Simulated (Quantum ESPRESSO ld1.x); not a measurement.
Results of a calculation; reference values are marked as such.
U, configuration [Rn] 5f3 6d1 7s2 (the NIST ground configuration). Code: ld1.x of Quantum ESPRESSO 7.5. Model: scalar-relativistic Kohn-Sham, relativistic LDA (MacDonald-Vosko exchange, VWN5 correlation), spin-unpolarised, spherical densities, point nucleus.

Normalised radial functions P(r) = r R(r), r in bohr:

```
   r/bohr * 6s, o 6d (the largest magnitude, 0.997, reaches the edge; | marks zero, & curves that meet)
0.0006402                             o*
 0.001035                             o *
 0.001672                             o *
 0.002702                             o  *
 0.004367                             o   *
 0.007057                             o  *
   0.0114                             o *
  0.01843                            *o
  0.02978                        *    |o
  0.04813                         *   | o
  0.07779                             |  o*
   0.1267                             | o   *
   0.2048                      *   o  |
    0.331                         *o  |
   0.5348                             |    o         *
   0.8643                     *       |    o
    1.397  *                  o       |
    2.257             o   *           |
    3.648                o           *|
    5.896                       o     *
    9.528                            o*
```

6s: eigenvalue -47.834 eV, 5 radial nodes at r = 0.0155, 0.0635, 0.163, 0.359, 0.781 bohr, <r> = 1.47 bohr, 90 % of the charge inside 2.09 bohr. 6d: eigenvalue -2.487 eV, 3 radial nodes at r = 0.155, 0.415, 1.07 bohr, <r> = 3.26 bohr, 90 % of the charge inside 5.18 bohr.

The calculation behind this took 0.85 s (wall time) on one thread (processor not recorded).
